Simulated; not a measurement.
Reaction (substitution at a C–C bond): `CBCCO` + CH₃NH₂ → `CNCO` + `CBC`

Calculated with an electronic-structure code (gas phase, PBE0-D4/def2-TZVP geometries, no zero-point term in ΔE). CCSD(T)/CBS is the MP2 limit (def2-TZVPP, def2-QZVPP) plus CCSD(T) − MP2 in def2-TZVPP, frozen cores. DFT in def2-TZVPP. B3LYP here is the variant with VWN-RPA as its local correlation; programs differ in this. Each species was taken in one conformer, which may not be the lowest.

```json
{"level": "revPBE-D4", "ΔE (kcal/mol)": "-1.6"}
{"level": "PBE0-D4", "ΔE (kcal/mol)": "-1.4"}
{"level": "B3LYP-D4", "ΔE (kcal/mol)": "-1.7"}
{"level": "r2SCANh-D4", "ΔE (kcal/mol)": "-1.7"}
{"level": "revPBE", "ΔE (kcal/mol)": "-1.8"}
{"level": "BHLYP", "ΔE (kcal/mol)": "-2.0"}
{"level": "CAM-B3LYP", "ΔE (kcal/mol)": "-2.1"}
{"level": "HF/CBS(def2)", "ΔE (kcal/mol)": "-2.1"}
```

(1) What does CCSD(T)/CBS give? (Estimate.)

Largest T1 diagnostic among the species: 0.010.

Results:

(1) The calculation gave: -0.6 kcal/mol. The listed levels differ from it by -1.0, -0.8, -1.1, -1.1, -1.2, -1.4, -1.5, -1.5 kcal/mol.

Leaving LDA and LC-ωPBE aside and taking each functional with its dispersion term where it has one, the values, not all of them listed here, spread over 0.6 kcal/mol, from BLYP-D4 to ωB97M-V. In def2-TZVPP, CCSD(T) changes the Hartree–Fock value by +1.1 kcal/mol (the triples alone add −0.0 kcal/mol) and MP2 changes it by +1.2 kcal/mol. At CCSD(T), def2-SVP lies −2.4 kcal/mol from the extrapolated value and def2-TZVPP −0.6 kcal/mol.

CCSD(T)/CBS has its own doubt, a few kJ/mol and more with outer-core shells, so smaller differences from it don't rank the levels.

Wall times of runs on species here (7 to 14 atoms): BLYP-D4/def2-TZVPP single point (4 runs), 0.9 to 2.4 s each; LC-wPBE/def2-TZVPP single point (2 runs), 2.8 to 3.1 s each; wB97M-V/def2-TZVPP single point (4 runs), 4.1 to 14 s each; PBE0-D4/def2-TZVP vibrational analysis (4 runs), 25 s to 3.1 min each. They ran on 2 to 4 threads of Arm Neoverse V1 or virtual AMD Turin (where recorded). Some hosts were shared, so the times are rough. The program was a development build.
